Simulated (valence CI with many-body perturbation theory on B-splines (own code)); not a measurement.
## Level structure of Lr XXI

Computed by valence CI with perturbative core correlation (CI+MBPT): five valence electrons over a frozen Dirac-Fock core [Xe] 4f14 5d10, a basis of 7 s, 7 p, 7 d, 7 f, 4 g, 2 h functions for each j, with the one-electron correlation potential Σ1, the two-electron term Σ2, the three-electron term Σ3, Breit, model QED; selected CI, second order for the rest, scaled by the run's own slope (own B-spline code, finite nucleus).

No measured levels were compared; by estimate terms of the open shell hold to a few per cent of their energy, and close levels can change places. Among the levels kept, up to 1500 cm⁻¹ of a level comes from second order outside the variational space, and about a tenth of that is noise between levels of different J, which matters for small intervals.

Levels 136 to 180 of 212, with energies above the lowest level, (5f5/2^3 6s^2) J=9/2. "Leading %" is the weight of the configuration and term that name the level; weights of strongly mixed levels are sums over their largest components and can fall short. In the jj column 3d3/2^4 stands for four electrons in 3d with j = 3/2. Lifetimes count E1, E2, E3, M1 and M2 decay at the calculated energies, and are blank where another channel may lead or the interval is too uncertain; long ones can be off by a factor of two.

| No. | Configuration | Term | J | E (eV) | Leading % | Lifetime | Leading jj |
| --- | --- | --- | --- | --- | --- | --- | --- |
| 136 | 5f4 6s | 4I | 15/2 | 30.848 | 47 | 229 ns | 5f5/2^2 5f7/2^2 6s (88 %) |
| 137 | 5f4 6s | 4H | 9/2 | 30.944 | 21 | 8.10 ns | 5f5/2^2 5f7/2^2 6s (71 %) |
| 138 | 5f4 6s | 2I | 11/2 | 30.961 | 27 | 60.3 ns | 5f5/2^2 5f7/2^2 6s (66 %) |
| 139 | 5f4 6s | 4H | 13/2 | 30.999 | 48 | 164 ns | 5f5/2^2 5f7/2^2 6s (56 %) |
| 140 | 5f4 6s | 4M | 21/2 | 31.142 | 74 | 22.4 ms | 5f5/2^2 5f7/2^2 6s (79 %) |
| 141 | 5f4 6s | 4K | 13/2 | 31.156 | 24 | 36.0 ns | 5f5/2^2 5f7/2^2 6s (69 %) |
| 142 | 5f4 6s | 4G | 5/2 | 31.333 | 39 | 66.4 ns | 5f5/2^2 5f7/2^2 6s (76 %) |
| 143 | 5f4 6s | 4F | 3/2 | 31.378 | 31 | 41.7 ns | 5f5/2^3 5f7/2 6s (56 %) |
| 144 | 5f4 6s | 4G | 9/2 | 31.383 | 30 | 38.8 ns | 5f5/2^2 5f7/2^2 6s (62 %) |
| 145 | 5f4 6s | 4H | 11/2 | 31.611 | 32 | 83.7 ns | 5f5/2^2 5f7/2^2 6s (75 %) |
| 146 | 5f4 6s | 4G | 9/2 | 31.612 | 31 | 19.9 ns | 5f5/2^2 5f7/2^2 6s (49 %) |
| 147 | 5f4 6s | 2L | 15/2 | 31.645 | 42 | 285 ns | 5f5/2 5f7/2^3 6s (50 %) |
| 148 | 5f4 6s | 4H | 7/2 | 31.664 | 39 | 20.1 ns | 5f5/2^2 5f7/2^2 6s (70 %) |
| 149 | 5f4 6s | 2K | 13/2 | 31.905 | 36 | 82.9 ns | 5f5/2^2 5f7/2^2 6s (67 %) |
| 150 | 5f4 6s | 4G | 9/2 | 31.910 | 44 | 51.7 ns | 5f5/2^2 5f7/2^2 6s (50 %) |
| 151 | 5f4 6s | 4G | 11/2 | 31.912 | 23 | 42.6 ns | 5f5/2^2 5f7/2^2 6s (63 %) |
| 152 | 5f4 6s | 2M | 17/2 | 31.955 | 43 | 299 ns | 5f5/2^2 5f7/2^2 6s (50 %) |
| 153 | 5f4 6s | 4G | 7/2 | 31.985 | 48 | 44.3 ns | 5f5/2^2 5f7/2^2 6s (78 %) |
| 154 | 5f4 6s | 2N | 19/2 | 32.203 | 32 | 2.02 μs | 5f5/2^2 5f7/2^2 6s (67 %) |
| 155 | 5f4 6s | 4F | 7/2 | 32.323 | 26 | 28.3 ns | 5f5/2^2 5f7/2^2 6s (65 %) |
| 156 | 5f4 6s | 2K | 13/2 | 32.431 | 39 | 278 ns | 5f5/2 5f7/2^3 6s (73 %) |
| 157 | 5f4 6s | 4F | 7/2 | 32.456 | 24 | 38.6 ns | 5f5/2^2 5f7/2^2 6s (50 %) |
| 158 | 5f4 6s | 2H | 11/2 | 32.501 | 21 | 19.2 ns | 5f5/2^2 5f7/2^2 6s (68 %) |
| 159 | 5f2 6s2 6p | 2P° | 1/2 | 32.534 | 83 |  | 5f7/2^2 6s^2 6p1/2 (91 %) |
| 160 | 5f4 6s | 4F | 5/2 | 32.606 | 27 | 26.4 ns | 5f5/2 5f7/2^3 6s (36 %) |
| 161 | 5f4 6s | 4I | 9/2 | 32.787 | 44 | 58.6 ns | 5f5/2^2 5f7/2^2 6s (68 %) |
| 162 | 5f4 6s | 4G | 11/2 | 32.791 | 29 | 10.1 ns | 5f5/2^2 5f7/2^2 6s (61 %) |
| 163 | 5f4 6s | 4G | 5/2 | 32.799 | 28 | 43.7 ns | 5f5/2^2 5f7/2^2 6s (76 %) |
| 164 | 5f4 6s | 4K | 15/2 | 32.824 | 57 | 37.6 ns | 5f5/2^2 5f7/2^2 6s (84 %) |
| 165 | 5f4 6s | 4K | 17/2 | 32.895 | 56 | 34.3 ns | 5f5/2^2 5f7/2^2 6s (92 %) |
| 166 | 5f4 6s | 4D | 3/2 | 33.036 | 28 | 22.2 ns | 5f5/2^2 5f7/2^2 6s (72 %) |
| 167 | 5f4 6s | 2H | 9/2 | 33.066 | 30 | 42.7 ns | 5f5/2^2 5f7/2^2 6s (62 %) |
| 168 | 5f4 6s | 2G | 7/2 | 33.086 | 29 | 5.77 ns | 5f5/2^2 5f7/2^2 6s (61 %) |
| 169 | 5f4 6s | 4P | 1/2 | 33.141 | 42 | 57.9 ns | 5f5/2^2 5f7/2^2 6s (71 %) |
| 170 | 5f4 6s | 4I | 15/2 | 33.198 | 44 | 145 ns | 5f5/2 5f7/2^3 6s (85 %) |
| 171 | 5f4 6s | 4H | 13/2 | 33.209 | 35 | 91.2 ns | 5f5/2 5f7/2^3 6s (62 %) |
| 172 | 5f3 6s 6p | 6K | 11/2 | 33.266 | 34 | 489 ps | 5f5/2^3 6s 6p1/2 (52 %) |
| 173 | 5f4 6s | 4F | 7/2 | 33.293 | 27 | 57.9 ns | 5f5/2 5f7/2^3 6s (65 %) |
| 174 | 5f4 6s | 4L | 19/2 | 33.397 | 39 | 2.75 μs | 5f5/2 5f7/2^3 6s (69 %) |
| 175 | 5f4 6s | 2D | 5/2 | 33.512 | 27 | 31.7 ns | 5f5/2^2 5f7/2^2 6s (49 %) |
| 176 | 5f4 6s | 4G | 9/2 | 33.517 | 32 | 25.2 ns | 5f5/2 5f7/2^3 6s (56 %) |
| 177 | 5f4 6s | 4F | 5/2 | 33.555 | 22 | 57.7 ns | 5f5/2^2 5f7/2^2 6s (66 %) |
| 178 | 5f4 6s | 4D | 3/2 | 33.700 | 30 | 75.6 ns | 5f5/2 5f7/2^3 6s (76 %) |
| 179 | 5f4 6s | 2P | 1/2 | 33.738 | 58 | 45.3 ns | 5f5/2 5f7/2^3 6s (76 %) |
| 180 | 5f4 6s | 4G | 11/2 | 33.750 | 47 | 4.21 ns | 5f5/2^2 5f7/2^2 6s (45 %) |

Where two levels of one J and parity lie close, their mixing, g and order are uncertain.

Cost: the run behind this took 30 min (wall time) on one thread of Intel Xeon at 2.3 GHz. The host was shared with other jobs.
